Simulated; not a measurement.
Ionisation ladder of fermium, from Fm46+ to Fm67+. Each ion is in the ground configuration listed by NIST, and IE = E(next ion) - E(this ion). All-electron calculation, scalar-relativistic Kohn-Sham, SCAN, spin-polarised, spherical densities, finite nucleus; open shells are filled with parallel spins first (spin-orbit coupling, left out, can overturn this in heavy ions); meta-GGA in the generalised Kohn-Sham scheme; Fermi nuclear charge, rms radius 5.89 fm (estimated from 0.836 A^(1/3) + 0.57 fm). Program: a radial shooting solver on a logarithmic mesh with Libxc functionals.

species      configuration  E (hartree)  IE, Delta-SCF (eV)  <r> HOMO (bohr)  IE, NIST (eV)    kind  error (eV)
Fm46+        [Kr] 4d10 4f8  -33396.9041              2374.3            0.276           2300  theory       +74.3
Fm47+        [Kr] 4d10 4f7  -33309.6491              2479.1            0.273           2390  theory       +89.1
Fm48+        [Kr] 4d10 4f6  -33218.5424              2560.4            0.271           2490  theory       +70.4
Fm49+        [Kr] 4d10 4f5  -33124.4495              2642.5            0.269           2590  theory       +52.5
Fm50+        [Kr] 4d10 4f4  -33027.3406              2725.3            0.267           2680  theory       +45.3
Fm51+        [Kr] 4d10 4f3  -32927.1868              2808.9            0.265           2760  theory       +48.9
Fm52+        [Kr] 4d10 4f2  -32823.9610              2893.2            0.263           2850  theory       +43.2
Fm53+        [Kr] 4d10 4f1  -32717.6368              2978.2            0.261           2950  theory       +28.2
Fm54+            [Kr] 4d10  -32608.1895              3444.0            0.282           3403  theory       +41.0
Fm55+             [Kr] 4d9  -32481.6264              3522.8            0.281           3480  theory       +42.8
Fm56+             [Kr] 4d8  -32352.1675              3601.8            0.279           3561  theory       +40.8
Fm57+             [Kr] 4d7  -32219.8053              3680.9            0.278           3647  theory       +33.9
Fm58+             [Kr] 4d6  -32084.5361              3760.0            0.276           3730  theory       +30.0
Fm59+             [Kr] 4d5  -31946.3588              3867.5            0.275           3810  theory       +57.5
Fm60+             [Kr] 4d4  -31804.2306              3949.5            0.273           3986  theory       -36.5
Fm61+             [Kr] 4d3  -31659.0908              4031.5            0.272           4070  theory       -38.5
Fm62+             [Kr] 4d2  -31510.9341              4113.9            0.271           4160  theory       -46.1
Fm63+             [Kr] 4d1  -31359.7516              4196.1            0.270           4245  theory       -48.9
Fm64+                 [Kr]  -31205.5496              4716.2            0.271           4586  theory      +130.2
Fm65+    [Ar] 3d10 4s2 4p5  -31032.2317              4796.1            0.270           4670  theory      +126.1
Fm66+    [Ar] 3d10 4s2 4p4  -30855.9770              4874.1            0.269           4760  theory      +114.1
Fm67+    [Ar] 3d10 4s2 4p3  -30676.8572              4984.1            0.268           4840  theory      +144.1

Reference values: NIST Atomic Spectra Database (exp. = measured, semi-emp. = semi-empirical, theory = theoretical value adopted there). The ionisation energy per charge of the ion left behind rises most, in proportion, at Fm54+ ([Kr] 4d10), from 55.152 to 62.617 eV. Open shells are spherical and high-spin; term and fine-structure splittings are not resolved. Spin-orbit splitting is averaged out at the scalar-relativistic level.

Timing: 23 timed runs behind this took 0.19 to 0.29 s of wall time each (median 0.2 s), on one thread (processor not recorded).
